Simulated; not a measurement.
**Energy profile**

The step: CH₅BO ([BH2][O][CH3]) + CH₄ → CH₅B ([BH2][CH3]) + CH₄O ([CH3][OH]) (still joined by a long B–O bond); bonds formed: B1–C7, O2–H6; bonds broken: H6–C7; bonds weakened to dative contacts: B1–O2 (atoms numbered as in the saddle structure below).

| atom | x (Å) | y (Å) | z (Å) |
| --- | --- | --- | --- |
| B1 | -0.9380 | 0.2672 | -0.1181 |
| O2 | -0.0350 | -0.1149 | 1.0974 |
| C3 | 0.4723 | -1.4341 | 1.0921 |
| H4 | -1.8245 | 0.9945 | 0.2275 |
| H5 | -1.2034 | -0.6840 | -0.8010 |
| H6 | 0.4074 | 0.5989 | 0.1770 |
| C7 | 0.2367 | 1.2578 | -1.0209 |
| H8 | 1.1837 | -1.5345 | 1.9135 |
| H9 | -0.3466 | -2.1444 | 1.2306 |
| H10 | 0.9760 | -1.6697 | 0.1476 |
| H11 | 0.5367 | 2.2343 | -0.6331 |
| H12 | 1.0717 | 0.7847 | -1.5437 |
| H13 | -0.5370 | 1.4441 | -1.7688 |

Electronic energies by CCSD(T) at an estimated basis limit (MP2 extrapolated from triple and quadruple zeta, plus CCSD(T) − MP2 in triple zeta), on PBE0-D4/def2-TZVP structures; C₂H₉BO, singlet; no counterpoise correction. Basis: def2-TZVPP and def2-QZVPP; cores frozen in the correlated methods. Extrapolation: Hartree–Fock as exp(−7.88 √X), correlation as X^−2.97.

Give the profile in eV, counted from the separated reactants. (Judge from chemistry; the value comes from the calculation.)

The calculation gives:
```
                                                                                                                                        point      eV
                  separated: CH₅BO (linked as [BH2][O][CH3]; B1, O2, C3, H4, H5, H8, H9, H10; singlet) + CH₄ (H6, C7, H11, H12, H13; singlet)   0.000
                                                                                                                              start structure  -0.054
                                                                                                                                       saddle   2.219
                                                                                                                                end structure   0.919
separated: CH₅B (linked as [BH2][CH3]; B1, H4, H5, C7, H11, H12, H13; singlet) + CH₄O (linked as [CH3][OH]; O2, C3, H6, H8, H9, H10; singlet)   1.588
```

T1 diagnostic: at most 0.014.

For scale, one of the runs: CCSD(T)/def2-TZVPP, 250 basis functions, launched by `dft run in.yaml --threads 4 --pin off --events-out ev --progress --plain --max-ram 9574MiB`. Hardware: 4 CPU threads of an Arm Neoverse V1, shared host. Wall time 2.2 min; peak host memory 5.6 GiB.
